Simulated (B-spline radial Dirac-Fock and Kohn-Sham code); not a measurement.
Level of theory: Dirac-Fock energy differences between relaxed states, corrected for Breit and QED terms; a radial atomic solver. Free atoms and ions in their tabulated ground configurations, energies from the vacuum level.

Q: Order these levels by binding energy, lowest first.
A. Am³⁺ 5d3/2
B. Ge⁷⁺ 3p3/2
C. Br⁶⁺ 3p3/2
D. Yb⁷⁺ 5s
E. Cs 4p1/2
F. Pt⁷⁺ 5s

A: A (156.8 eV), D (162.6 eV), E (190.9 eV), F (220.9 eV), B (271.6 eV), C (287.8 eV).

Q: Order these levels by binding energy, lowest first.
A. Lr⁴⁺ 2p1/2
B. Cf²⁺ 2p1/2
C. Pa⁴⁺ 2s
D. La²⁺ 1s
E. Xe 1s
F. Rf⁴⁺ 2s

A: C (21160.2 eV), B (25127.3 eV), A (29155.3 eV), F (31023.4 eV), E (34563.5 eV), D (38950.0 eV).

Q: Order these levels by binding energy, lowest first.
A. La 5s
B. Eu 5p3/2
C. Pu⁴⁺ 6p3/2
D. Ba⁴⁺ 5p
E. Cl⁺ 3s
F. Zr⁺ 4p3/2

A: B (26.58 eV), E (39.22 eV), F (44.61 eV), A (47.29 eV), D (59.08 eV), C (63.01 eV).

Values without a named source are computed, but for edge energies of neutral atoms, which are taken from tables.
